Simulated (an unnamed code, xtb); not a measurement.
## Relaxing a trial structure of C2H5BCl2

The starting geometry of this gas-phase singlet was built from a drawn formula by distance geometry and a force field; its bonds are those of `B[C@H](Cl)CCl`.

```xyz
10

C    -0.9623    0.3459   -1.3282
C    -0.9494   -0.5778   -0.1092
B     0.3831    0.3016   -2.1537
Cl   -1.2425    2.0040   -0.7913
Cl   -2.4794   -0.6120    0.6900
H     0.7317   -0.7079   -2.6552
H     1.0601    1.2267   -2.3124
H    -1.7964    0.0741   -1.9982
H    -0.1715   -0.2716    0.5413
H    -0.6894   -1.6083   -0.4817
```

**Question.** Predict what it relaxes into with r2SCAN-D4/def2-SVP.

**Answer.** It keeps its bonds, and is `B[C@H](Cl)CCl`.

The energy falls by 0.25 eV over 11 steps:

```tsv
step	E − E(last) (eV)
1	0.246
2	0.062
3	0.033
4	0.024
5	0.013
7	0.004
8	0.002
9	0.000
10	0.000
11	0.000
```

Final geometry (Å):

```xyz
10

C    -0.8569    0.4071   -1.2554
C    -0.9495   -0.6073   -0.1347
B     0.3983    0.3028   -2.1811
Cl   -1.1860    2.0795   -0.6490
Cl   -2.5855   -0.6964    0.6056
H     0.8773   -0.7893   -2.3791
H     0.8176    1.2680   -2.7630
H    -1.6679    0.1855   -1.9887
H    -0.2446   -0.3664    0.6740
H    -0.7191   -1.6086   -0.5272
```

From the same start GFN2-xTB ends elsewhere, differing in B3–Cl4 (1.95 against 2.83 Å here).

The end wasn't checked by frequencies. Run with the unnamed code, 20 s on 2 threads of Arm Neoverse V2 (shared host).
